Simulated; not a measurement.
Es X, configuration [Rn] 5f4.

All-electron calculation, Dirac Kohn-Sham, relativistic LDA (MacDonald-Vosko exchange, VWN5 correlation), spin-unpolarised, spherical densities, finite nucleus; open shells fill j = l - 1/2 first; Fermi nuclear charge, rms radius 5.85 fm (estimated from 0.836 A^(1/3) + 0.57 fm). Program: a radial shooting solver on a logarithmic mesh with Libxc functionals.

Energy parts (Ry):
part                        energy
total                  -67685.8782
kinetic                 86057.4553
electron-nucleus      -176834.8177
Hartree                 23964.4605
exchange-correlation     -872.9764

Orbitals (lengths in bohr, moments of r in powers of bohr; <r^-3> diverges for s and p1/2):
| orbital | occ. | eigenvalue (Ry) | <r^4> | <r^-3> | small-component weight |
|---|---|---|---|---|---|
| 1s1/2 | 2 | -10113.59 | 1.341e-07 | - | 1.50e-01 |
| 2s1/2 | 2 | -1954.548 | 0.00001747 | - | 3.60e-02 |
| 2p1/2 | 2 | -1892.952 | 9.723e-06 | - | 3.62e-02 |
| 2p3/2 | 4 | -1492.138 | 0.00002085 | 45740 | 2.97e-02 |
| 3s1/2 | 2 | -513.9492 | 0.0006183 | - | 1.25e-02 |
| 3p1/2 | 2 | -485.2114 | 0.0005151 | - | 1.25e-02 |
| 3p3/2 | 4 | -390.9520 | 0.0008958 | 11730 | 1.05e-02 |
| 3d3/2 | 4 | -345.6527 | 0.0005542 | 2110 | 1.04e-02 |
| 3d5/2 | 6 | -327.2688 | 0.0006462 | 1553 | 9.99e-03 |
| 4s1/2 | 2 | -144.8918 | 0.01207 | - | 4.68e-03 |
| 4p1/2 | 2 | -131.5149 | 0.01201 | - | 4.58e-03 |
| 4p3/2 | 4 | -105.9703 | 0.01965 | 3229 | 3.83e-03 |
| 4d3/2 | 4 | -84.76904 | 0.01964 | 554.7 | 3.62e-03 |
| 4d5/2 | 6 | -80.17514 | 0.02237 | 396.0 | 3.45e-03 |
| 4f5/2 | 6 | -52.11715 | 0.02090 | 102.6 | 3.11e-03 |
| 4f7/2 | 8 | -50.84096 | 0.02223 | 95.09 | 3.04e-03 |
| 5s1/2 | 2 | -41.98519 | 0.1929 | - | 1.64e-03 |
| 5p1/2 | 2 | -36.43668 | 0.2208 | - | 1.54e-03 |
| 5p3/2 | 4 | -29.70562 | 0.3575 | 851.7 | 1.27e-03 |
| 5d3/2 | 4 | -21.46826 | 0.5166 | 128.1 | 1.07e-03 |
| 5d5/2 | 6 | -20.42468 | 0.5885 | 90.44 | 1.01e-03 |
| 5f5/2 | 4 | -11.01160 | 1.495 | 15.98 | 6.73e-04 |
| 5f7/2 | 0 | -10.81879 | 1.590 | 14.70 | 6.54e-04 |
| 6s1/2 | 2 | -14.11431 | 3.110 | - | 5.01e-04 |
| 6p1/2 | 2 | -12.16709 | 4.073 | - | 4.44e-04 |
| 6p3/2 | 4 | -10.58123 | 6.374 | 201.7 | 3.64e-04 |
| 6d3/2 | 0 | -7.92877 | 11.79 | 26.75 | 2.77e-04 |
| 6d5/2 | 0 | -7.71014 | 13.08 | 19.16 | 2.65e-04 |
| 7s1/2 | 0 | -6.71524 | 34.68 | - | 1.90e-04 |

The highest occupied level is 6p3/2 at -143.96 eV. The configuration is held as typed, so some empty levels lie below it. For comparison, the ionisation energy in NIST's Atomic Spectra Database is 157 eV (theoretical). In exact Kohn-Sham theory the highest level is minus the ionisation energy, but local and semilocal functionals leave it too shallow, through self-interaction and a potential that decays too fast; potentials with the right tail come closer. Summed over all electrons, <r^2> = 32.62 bohr^2, which gives a Langevin (diamagnetic) susceptibility term of -25.8 x 10^-6 cm^3/mol. The density falls to 0.001 e/bohr^3 at r = 2.74 bohr.

Beside tabulated values, note that spin-unpolarised runs miss the spin-polarisation part of the exchange energy of open shells.

Cost: the calculation behind this took 0.2 s of wall time on one thread (processor not recorded).
